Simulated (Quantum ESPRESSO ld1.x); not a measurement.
Question: Pa XXXIX, 53 electrons, occupied as [Kr] 4d10 4f7. Method: scalar-relativistic Kohn-Sham, LDA (Slater exchange, VWN5 correlation), spin-polarised, spherical densities, point nucleus; open shells are filled with parallel spins first; computed with ld1.x of Quantum ESPRESSO 7.5. Some entries of the table are withheld. Estimate them.

orbital,occ.,eigenvalue (eV),r(max) (bohr),<r^2> (bohr^2)
1s down,1,-114417,0.0083,0.0002697
1s up,1,-114417,0.0083,0.0002697
2s up,1,-22473.5,0.049,0.004036
2s down,1,-22472.8,0.049,0.004036
2p up,3,-18975.4,0.042,0.003591
2p down,3,-18974.8,0.042,0.003591
3s up,1,-6710.79,0.139,0.02572
3s down,1,-6700.32,0.139,0.02567
3p up,3,-5735.60,0.141,0.02741
3p down,3,-5724.66,0.141,0.02735
3d up,5,-4881.99,0.116,0.02274
3d down,5,-4873.33,0.116,0.02267
4s up,1,-2658.25,(1),0.1117
4s down,1,-2643.74,(2),0.1120
4p up,3,-2323.34,0.322,0.1266
4p down,3,-2309.80,0.322,0.1271
4d up,5,(3),0.322,0.1315
4d down,5,(4),0.322,0.1322
4f up,7,-1659.25,0.270,0.1168
4f down,0,-1643.84,0.272,0.1178

Answer: 
(1) 4s up r(max) (bohr): 0.304
(2) 4s down r(max) (bohr): 0.304
(3) 4d up eigenvalue (eV): -1992.24
(4) 4d down eigenvalue (eV): -1978.86

Time and hardware: the calculation behind this needed 0.87 s of wall time on one thread (processor not recorded).
